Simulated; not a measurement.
These are the eigenvalues of the occupied orbitals of an atom or ion with whole-number occupations (hartree). All-electron calculation, Dirac Kohn-Sham, BP86, spin-unpolarised, spherical densities, point nucleus. Program: a radial shooting solver on a logarithmic mesh with Libxc functionals.

1s1/2: -8264.350
2s1/2: -1729.121
2p1/2: -1674.340
2p3/2: -1124.379
3s1/2: -468.8556
3p1/2: -445.4061
3p3/2: -310.9048
3d3/2: -280.3128
3d5/2: -259.4034
4s1/2: -137.9933
4p1/2: -127.0198
4p3/2: -87.99671
4d3/2: -72.92534
4d5/2: -67.13377
4f5/2: -47.44970
4f7/2: -45.71678
5s1/2: -38.17793
5p1/2: -33.28186
5p3/2: -21.66651
5d3/2: -15.13764
5d5/2: -13.59262
6s1/2: -8.18934
6p1/2: -6.32022
5f5/2: -5.75737
5f7/2: -5.39836
6p3/2: -3.54280
6d3/2: -1.43566
6d5/2: -1.18108
7s1/2: -1.02525
7p1/2: -0.54597
7p3/2: -0.20613

Which element is it, and in what charge state? The configuration may be excited. Open shells, if any, fill j = l - 1/2 first.

Answer. Z = 118, oganesson, charge 0: Og in [Rn] 5f14 6d10 7s2 7p6. The list shows which subshells hold electrons but not how many an open one holds; the 1s level, -8264.3 hartree, gives Z - s = 128.6 by -(Z - s)^2/2, which with screening and relativity narrows Z to a few neighbours, and the depths of the outer levels then fix element, charge and occupations together.

Timing: the calculation behind this took 0.25 s (wall time) on one thread of AMD EPYC 7R43. The host was shared, so the time is rough.
